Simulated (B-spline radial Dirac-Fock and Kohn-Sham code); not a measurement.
Form factor and incoherent scattering function of Th⁶¹⁺

System: Th⁶¹⁺ in the configuration [Ar] 3d10 4s1.

The run's input, task.json:

```json
{"items": [{
  "Z": 90,
  "q": 61,
  "cfg": [[1, 0, 2], [2, 0, 2], [2, 1, 6], [3, 0, 2], [3, 1, 6], [3, 2, 10], [4, 0, 1]],
  "A": 232,
  "rrms": 5.7848,
  "do": ["scatter"],
  "s": [0.0, 0.07, 0.09, 0.11, 0.13, 0.16, 0.2, 0.24, 0.3, 0.36, 0.44, 0.54, 0.66, 0.81, 0.99, 1.21, 1.47, 1.8, 2.2, 2.69, 3.28, 4.0, 4.89],
  "pz": [0, 0.1, 0.13, 0.18, 0.25, 0.33, 0.45, 0.6, 0.82, 1.1, 1.5, 2.0, 2.7, 3.7, 4.9, 6.7, 9.0, 12.0, 16.0, 22.0, 30.0],
  "hv_scatter": [1000, 5000, 20000, 50000, 100000, 200000, 500000, 1000000]
}]}
```

Command: `python xray_run.py task.json out`

Model: relativistic Hartree-Fock (Dirac-Fock) wave functions, averaged over the configuration. Program: a radial atomic solver. f₀ is the Fourier transform of the spherical electron density, S the Waller-Hartree incoherent function, and s = sin θ/λ. The electron scattering factor follows from the Mott-Bethe formula f_e = 0.023934 Å⁻¹·(Z − f₀)/s².

| s (Å⁻¹) | f₀ | S | f_e (Å) |
| --- | --- | --- | --- |
| 0 | 29.000 | 0.000 | – |
| 0.07 | 28.980 | 0.021 | 298.052 |
| 0.09 | 28.967 | 0.034 | 180.342 |
| 0.11 | 28.950 | 0.051 | 120.757 |
| 0.13 | 28.931 | 0.071 | 86.487 |
| 0.16 | 28.895 | 0.107 | 57.128 |
| 0.2 | 28.836 | 0.166 | 36.597 |
| 0.24 | 28.765 | 0.238 | 25.444 |
| 0.3 | 28.634 | 0.368 | 16.319 |
| 0.36 | 28.476 | 0.524 | 11.362 |
| 0.44 | 28.222 | 0.770 | 7.637 |
| 0.54 | 27.842 | 1.130 | 5.102 |
| 0.66 | 27.299 | 1.628 | 3.445 |
| 0.81 | 26.500 | 2.328 | 2.316 |
| 0.99 | 25.397 | 3.245 | 1.578 |
| 1.21 | 23.886 | 4.431 | 1.081 |
| 1.47 | 21.962 | 5.870 | 0.754 |
| 1.8 | 19.455 | 7.700 | 0.521 |
| 2.2 | 16.535 | 9.843 | 0.363 |
| 2.69 | 13.380 | 12.225 | 0.253 |
| 3.28 | 10.376 | 14.660 | 0.177 |
| 4 | 7.873 | 17.090 | 0.123 |
| 4.89 | 6.116 | 19.471 | 0.084 |

f₀ starts at the number of electrons, 29, and has fallen to half at s ≈ 2.52 Å⁻¹. The sum of ⟨r²⟩ over the electrons is 0.5576 bohr². For an ion f_e diverges as s goes to zero, because of the net charge.

Values without a named source are computed, but for edge energies of neutral atoms, which are taken from tables.
